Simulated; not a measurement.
Species: Zn V. Configuration: [Ar] 3d8.

All-electron calculation, Dirac Kohn-Sham, BLYP, spin-unpolarised, spherical densities, point nucleus; open shells are shared between the two j in proportion to 2j + 1. Program: a radial shooting solver on a logarithmic mesh with Libxc functionals.

Energy parts (hartree):
| part | energy |
|---|---|
| total | -1791.64744 |
| kinetic | 1825.21072 |
| electron-nucleus | -4258.94770 |
| Hartree | 712.07024 |
| exchange-correlation | -69.98070 |

Orbitals (lengths in bohr, moments of r in powers of bohr; r(max) is where P^2 peaks):
| orbital | occ. | eigenvalue (hartree) | r(max) | <r^4> |
|---|---|---|---|---|
| 1s1/2 | 2 | -352.5524 | 0.03291 | 0.00002982 |
| 2s1/2 | 2 | -45.06900 | 0.1894 | 0.006324 |
| 2p1/2 | 2 | -39.99575 | 0.1501 | 0.004509 |
| 2p3/2 | 4 | -39.11789 | 0.1530 | 0.004776 |
| 3s1/2 | 2 | -7.14689 | 0.5854 | 0.4346 |
| 3p1/2 | 2 | -5.52952 | 0.5824 | 0.5387 |
| 3p3/2 | 4 | -5.41196 | 0.5903 | 0.5693 |
| 3d3/2 | 3.2 | -2.70308 | 0.5473 | 1.243 |
| 3d5/2 | 4.8 | -2.68728 | 0.5499 | 1.267 |
| 4s1/2 | 0 | -1.83932 | 1.674 | 22.51 |
| 4p1/2 | 0 | -1.47409 | 1.871 | 35.88 |
| 4p3/2 | 0 | -1.46020 | 1.891 | 37.13 |

The highest occupied level is 3d5/2 at -73.125 eV. The density falls to 0.001 e/bohr^3 at r = 2.42 bohr. For comparison, the ionisation energy in NIST's Atomic Spectra Database is 83 eV (semi-empirical). In exact Kohn-Sham theory the highest level is minus the ionisation energy, but local and semilocal functionals leave it too shallow, through self-interaction and a potential that decays too fast; potentials with the right tail come closer.

Beside tabulated values, note that spin-unpolarised runs miss the spin-polarisation part of the exchange energy of open shells.

Run time: the calculation behind this needed 0.14 s of wall time on one thread (processor not recorded).
